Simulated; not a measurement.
Reaction (redistribution): `C[O][Al]([OH])[O][SiH3]` + `[NH2][Ti]([F])([F])[F]` → `C[O][Al]([F])[O][SiH3]` + `[NH2][Ti]([OH])([F])[F]`

Program: an electronic-structure code. Geometries: PBE0-D4/def2-TZVP. ΔE: electronic, gas phase. CBS: MP2 limit from def2 TZ/QZ plus the TZ coupled-cluster correction, frozen cores. DFT in def2-TZVPP. B3LYP here is the variant with VWN-RPA as its local correlation; programs differ in this. For Ti outer-core shells are correlated without core-valence functions, which leaves a few kJ/mol of doubt a bond. Scalar relativity is left out up to krypton. Each species was taken in one conformer, which may not be the lowest.

`C[O][Al]([OH])[O][SiH3]`:

Cartesian coordinates in Å:
```
C 0.707 -1.760 1.646
O -0.482 -1.042 1.478
Al -0.990 0.136 0.396
O -2.543 0.781 0.516
O 0.029 0.686 -0.813
Si 0.676 1.467 -2.080
H 1.119 -1.575 2.643
H 0.511 -2.834 1.557
H 1.470 -1.491 0.906
H -3.156 0.499 1.192
H 2.048 0.952 -2.335
H -0.147 1.254 -3.301
H 0.759 2.926 -1.805
```

`[NH2][Ti]([F])([F])[F]`:

Z-matrix (Å, degrees):
```
Ti
F 1 1.752
F 1 1.761 2 108.5
N 1 1.854 2 107.4 3 119.2
F 1 1.752 2 114.6 3 -121.3
H 4 1.011 1 124.5 2 154.1
H 4 1.011 1 124.4 2 -28.4
```

`C[O][Al]([F])[O][SiH3]`:

Z-matrix (Å, degrees):
```
C
O 1 1.400
H 1 1.094 2 109.9
H 1 1.096 2 112.6 3 -120.7
H 1 1.094 2 109.8 3 118.7
Al 2 1.668 1 134.6 3 120.4
O 6 1.669 2 122.3 1 -0.1
F 6 1.638 2 117.9 1 179.9
Si 7 1.626 6 170.0 2 179.1
H 9 1.487 7 109.6 6 -168.2
H 9 1.486 7 110.0 6 72.1
H 9 1.486 7 110.3 6 -48.3
```

`[NH2][Ti]([OH])([F])[F]`:

Z-matrix (Å, degrees):
```
Ti
O 1 1.772
F 1 1.767 2 112.8
N 1 1.863 2 106.5 3 120.1
F 1 1.766 2 112.0 3 -119.6
H 2 0.957 1 143.1 3 99.7
H 4 1.011 1 124.5 2 -176.3
H 4 1.010 1 124.4 2 2.1
```

```csv
level,ΔE (kcal/mol),difference from CCSD(T)/CBS
PBE-D4,0.9,2.8
r2SCAN-D4,0.8,2.7
PBE0-D4,0.2,2.1
B3LYP-D4,-0.2,1.7
ωB97X-V,0.5,2.4
ωB97M-V,0.2,2.1
B2PLYP,-0.5,1.4
PBE,1.0,2.9
r2SCAN,0.8,2.7
PBE0,0.3,2.2
B3LYP,-0.1,1.8
HF/def2-TZVPP,-1.1,0.8
MP2/def2-TZVPP,-1.3,0.6
SCS-MP2/def2-TZVPP,-1.0,0.9
CCSD/def2-TZVPP,-0.9,1.0
CCSD(T)/def2-TZVPP,-0.9,1.0
HF/def2-QZVPP,-1.1,0.8
MP2/def2-QZVPP,-1.9,0.0
SCS-MP2/def2-QZVPP,-1.6,0.3
HF/CBS(def2),-1.1,0.8
MP2/CBS(def2),-2.3,-0.4
CCSD/CBS(def2),-2.0,-0.1
CCSD(T)/CBS,-1.9,0
```

Largest T1 diagnostic among the species: 0.024, so the coupled-cluster value is less sure than usual.

CCSD(T)/CBS has its own doubt, a few kJ/mol and more with outer-core shells, so smaller differences from it don't rank the levels.

Wall times of runs on species here (7 to 13 atoms): PBE0-D4/def2-TZVPP single point (4 runs), 1.1 to 2.9 s each on 2 to 4 threads, plus one NVIDIA H100 GPU for 2 of the runs; B3LYP-D4/def2-TZVPP single point (4 runs), 1.7 to 3.9 s each on 2 to 4 threads, plus one NVIDIA H100 GPU for 2 of the runs; MP2/def2-QZVPP single point (4 runs), 3.4 to 7 s each on 2 to 4 threads, plus one NVIDIA H100 GPU for 2 of the runs; PBE0-D4/def2-TZVP vibrational analysis (3 runs), 41 to 93 s each on 2 to 4 threads, plus one NVIDIA H100 GPU for one of the runs. The processor was AMD EPYC 7R13 (where recorded). Some hosts and some GPUs were shared, and the program was a development build.
